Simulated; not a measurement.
Reactions of C$_{2}$H$_{6}$O$_{2}$Si, SMILES `C[SiH](O)C=O`.

Calculated with an electronic-structure code (gas phase, PBE0-D4/def2-TZVP geometries, no zero-point term in ΔE). CCSD(T)/CBS is the MP2 limit (def2-TZVPP, def2-QZVPP) plus CCSD(T) − MP2 in def2-TZVPP, frozen cores. This one scheme is used for every species. def2 core potentials past Kr. For Ga, I, Se, Sn outer-core shells are correlated without core-valence functions, which leaves a few kJ/mol of doubt a bond. Scalar relativity is left out up to krypton. Each species was taken in one conformer, which may not be the lowest.

```json
{"reaction": "`C[SiH](O)C=O` → `O[SiH]1CCO1`", "HF/CBS(def2) (kcal/mol)": "-20.4", "CCSD/CBS(def2) (kcal/mol)": "-23.5", "CCSD(T)/CBS(def2) (kcal/mol)": "-23.1"}
{"reaction": "`C[SiH](O)C=O` + aluminium trichloride → `O=C[SiH](O)Cl` + `[CH3][Al]([Cl])[Cl]`", "HF/CBS(def2) (kcal/mol)": "12.0", "CCSD/CBS(def2) (kcal/mol)": "11.1", "CCSD(T)/CBS(def2) (kcal/mol)": "10.8"}
{"reaction": "`C[SiH](O)C=O` + `OCF` → `O=COCF` + `C[SiH2]O`", "HF/CBS(def2) (kcal/mol)": "-11.5", "CCSD/CBS(def2) (kcal/mol)": "-7.5", "CCSD(T)/CBS(def2) (kcal/mol)": "-7.6"}
{"reaction": "`C[SiH](O)C=O` + `OC[SiH2]F` → `O=C[SiH](O)CO` + `C[SiH2]F`", "HF/CBS(def2) (kcal/mol)": "-0.7", "CCSD/CBS(def2) (kcal/mol)": "-1.1", "CCSD(T)/CBS(def2) (kcal/mol)": "-1.2"}
{"reaction": "`C[SiH](O)C=O` + `C[C](=O)[SnH3]` → `O=C[SiH](O)[SnH3]` + acetone", "HF/CBS(def2) (kcal/mol)": "-5.3", "CCSD/CBS(def2) (kcal/mol)": "-4.0", "CCSD(T)/CBS(def2) (kcal/mol)": "-3.4"}
{"reaction": "`C[SiH](O)C=O` + `O[SiH2][SeH]` → `C[SiH](O)[SiH2]O` + `O=C[SeH]`", "HF/CBS(def2) (kcal/mol)": "22.3", "CCSD/CBS(def2) (kcal/mol)": "19.9", "CCSD(T)/CBS(def2) (kcal/mol)": "19.0"}
{"reaction": "`C[SiH](O)C=O` + `C[SiH](S)Cl` → `C[SiH](O)Cl` + `C[SiH](S)C=O`", "HF/CBS(def2) (kcal/mol)": "-2.1", "CCSD/CBS(def2) (kcal/mol)": "-1.6", "CCSD(T)/CBS(def2) (kcal/mol)": "-1.6"}
{"reaction": "`C[SiH](O)C=O` + `C#C[SiH2][GaH2]` → `C[SiH](O)[GaH2]` + `C#C[SiH2]C=O`", "HF/CBS(def2) (kcal/mol)": "6.3", "CCSD/CBS(def2) (kcal/mol)": "6.6", "CCSD(T)/CBS(def2) (kcal/mol)": "6.7"}
{"reaction": "`C[SiH](O)C=O` + HI → `C[SiH](O)I` + `C=O`", "HF/CBS(def2) (kcal/mol)": "-26.9", "CCSD/CBS(def2) (kcal/mol)": "-26.2", "CCSD(T)/CBS(def2) (kcal/mol)": "-26.0"}
{"reaction": "`C[SiH](O)C=O` + `NC(F)S` → `C[SiH2]O` + `NC(F)(S)C=O`", "HF/CBS(def2) (kcal/mol)": "-1.0", "CCSD/CBS(def2) (kcal/mol)": "-0.8", "CCSD(T)/CBS(def2) (kcal/mol)": "-1.1"}
```

Largest T1 diagnostic: 0.015, for `C[C](=O)[SnH3]`.

Wall times of runs on species here (2 to 13 atoms): PBE0-D4/def2-TZVPP single point (28 runs), 0.35 to 9.5 s each on 2 to 4 threads; CCSD(T)/def2-QZVPP single point (5 runs), 2.6 to 31 s each on 2 to 4 threads, plus one NVIDIA H100 GPU for 2 of the runs; MP2/def2-QZVPP single point (23 runs), 4.3 to 72 s each on 2 to 4 threads; PBE0-D4/def2-TZVP relaxation (28 runs), 2 s to 3.4 min each on 2 to 4 threads, plus one NVIDIA H100 GPU for one of the runs; CCSD(T)/def2-TZVPP single point (28 runs), 0.8 s to 12 min each on 2 to 4 threads, plus one NVIDIA H100 GPU for 2 of the runs; PBE0-D4/def2-TZVP vibrational analysis (19 runs), 3.6 s to 4.6 min each on 2 to 4 threads. They ran on various AMD EPYC, Arm Neoverse and Intel Xeon processors (where recorded). Some hosts and some GPUs were shared, and the program was a development build.
